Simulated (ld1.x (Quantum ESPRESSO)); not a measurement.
What one change does to a pseudopotential (thorium, TM)

Th (Z = 90), norm-conserving Troullier–Martins (Kleinman–Bylander form), made with ld1.x (Quantum ESPRESSO) 7.5 (PBE, scalar-relativistic). Core [Rn], reference 5f0 6d2 7s2 7p0. Waves: 7p (bound, empty): rc 3.45 bohr; 6d (bound): rc 3.15 bohr; 5f (bound, empty): rc 2.00 bohr; 7s (bound): rc 2.95 bohr. Local part: the s channel. Core correction: none.

Change: core correction a·sin(br)/r model core inside 1.88 bohr.

Cutoffs: the cutoffs (Ry, on a coarse ladder) from which the occupation-weighted sum of valence levels, in a spherical-Bessel basis at the reference potential, stays within 10 and 1 mRy of its value at 400 Ry; they do not see the model core or the augmentation charge, which bear on the density cutoff. Errors are all-electron minus pseudo energies relative to the spin-unpolarised reference configuration.

**Question.** Predict the effect on cutoff, ghosts and configuration errors.

**Answer.** The potential gets neither clearly harder nor softer (8 Ry and 18 Ry → 8 Ry and 18 Ry); of the 7 tests that both files solve, the error grows in 4 and shrinks in 1 by more than 15 % and 0.3 meV (median size 16.4 → 18.3 meV); neither file shows a bound ghost. A model core, the more so a compact one, raises the density cutoff, which this test does not measure.

```tsv
quantity	base	changed
cutoff, loose	8 Ry	8 Ry
cutoff, tight	18 Ry	18 Ry
bound ghosts	none	none
error for 5f0 6d2 7s1 7p0, meV [ΔE 6.89 eV]	+0.4	-7.8
error for 5f0 6d2 7s0 7p0, meV [ΔE 19.07 eV]	+61	-64
error for 5f0 6d1 7s0 7p0, meV [ΔE 37.89 eV]	+162	-306
error for 5f0 6d2 7s1 7p1, meV [ΔE 3.26 eV]	+1.1	-5.4
error for 5f0 6d2.5 7s1.5 7p0, meV [ΔE 0.69 eV]	+4.1	-8.0
error for 5f0 6d2 7s0 7p1, meV [ΔE 10.90 eV]	+16	-18
error for 5f1 6d2 7s0 7p0, meV [ΔE 7.96 eV]	+1004	-654
s: phases at 3.74 bohr within 0.05 rad from the reference energy up to (Ry; the scan ends near 5)	0.5	0.5
p: phases at 3.74 bohr within 0.05 rad from the reference energy up to (Ry; the scan ends near 5)	0.2	0.2
d: phases at 3.74 bohr within 0.05 rad from the reference energy up to (Ry; the scan ends near 5)	1.1	1.1
f: phases at 3.74 bohr within 0.05 rad from the reference energy up to (Ry; the scan ends near 5)	0.3	0.3
```

Base: The cutoffs count occupied waves only; the empty 5f level needs 60 Ry at the loose tolerance. Changed file: The cutoffs count occupied waves only; the empty 5f level needs 60 Ry at the loose tolerance.

Timing: of two timed runs behind this, the shorter needed 2.2 s of wall time and the longer 2.3 s, on one thread (processor not recorded).
